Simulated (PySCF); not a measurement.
Members of one family of related compounds. The calculation used TDDFT CAM-B3LYP/def2-SVPD, vertical, gas phase, core orbitals frozen in the response in PySCF. Geometries: PBE0-D3(BJ)/def2-SVP; one conformer of each isolated species. Triplets are in the Tamm–Dancoff approximation. 'Strongest' means the level of largest summed f among the lowest 10 singlets; it needn't be the same kind of state in each.

**Question.** Rank by computed lowest singlet excitation energy, highest first.
A. `C=C/C=C\CC=C`
B. `C=C/C=C\[S@@](C)=O`
C. `C=C/C=C\S(=O)(=O)C(F)(F)F`
D. `C=C/C=C\CF`
E. `C=C/C=C\N([SiH3])[SiH3]`
F. `[H]/N=C/C=C\C=C`
G. `C=C/C=C\B(F)F`

**Answer.** D (5.74 eV), A (5.58 eV), C (5.37 eV), G (5.24 eV), E (4.90 eV), F (4.65 eV), B (4.53 eV).

```tsv
SMILES	S1 (eV)	strongest (eV)	T1 (eV)	gap (eV)	HOMO (eV)	f (S1)	S1 mainly
C=C/C=C\CF	5.74	5.74	3.11	8.09	-8.19	0.738	H→L (98%)
C=C/C=C\CC=C	5.58	5.58	3.10	7.94	-7.81	0.886	H→L (97%)
C=C/C=C\S(=O)(=O)C(F)(F)F	5.37	5.37	3.00	7.82	-9.34	0.672	H→L (97%)
C=C/C=C\B(F)F	5.24	5.24	2.86	7.62	-8.60	0.645	H→L (97%)
C=C/C=C\N([SiH3])[SiH3]	4.90	4.90	2.90	7.44	-7.28	0.531	H→L (95%)
[H]/N=C/C=C\C=C	4.65	5.09	2.70	7.34	-8.09	0.001	H-1→L (85%)
C=C/C=C\[S@@](C)=O	4.53	5.76	3.07	7.43	-8.00	0.067	H→L (88%)
```

H and L stand for HOMO and LUMO.

- `C=C/C=C\CF`: Löwdin shares by element: HOMO carbon 84% or more (atoms not listed hold the other 16%); LUMO carbon 79% or more (atoms not listed hold the other 21%).
- `C=C/C=C\CC=C`: Löwdin shares by element: HOMO carbon 82% or more (atoms not listed hold the other 18%); LUMO carbon 71% or more (atoms not listed hold the other 29%).
- `C=C/C=C\S(=O)(=O)C(F)(F)F`: Löwdin shares by element: HOMO carbon 86% or more; LUMO carbon 75% or more (atoms not listed hold the other 25%).
- `C=C/C=C\B(F)F`: Löwdin shares by element: HOMO carbon 85%; LUMO carbon 60% or more, boron 13% (atoms not listed hold the other 27%).
- `C=C/C=C\N([SiH3])[SiH3]`: Löwdin shares by element: HOMO carbon 56% or more, nitrogen 18% (atoms not listed hold the other 26%); LUMO carbon 68% (atoms not listed hold the other 32%).
- `[H]/N=C/C=C\C=C`: Löwdin shares by element: HOMO carbon 75% or more (atoms not listed hold the other 25%); LUMO carbon 51% or more, nitrogen 17% (atoms not listed hold the other 32%).
- `C=C/C=C\[S@@](C)=O`: Löwdin shares by element: HOMO oxygen 43%, sulfur 25%, carbon 15% or more (atoms not listed hold the other 17%); LUMO carbon 78% or more (atoms not listed hold the other 22%).

Run times: 7 timed runs behind this (TDDFT CAM-B3LYP/def2-SVPD; inputs of 12 to 18 atoms) took 44 s to 5 min of wall time each (median 96 s), on 1 to 2 threads of AMD EPYC 7B13 (where recorded). Some hosts were shared with other jobs.
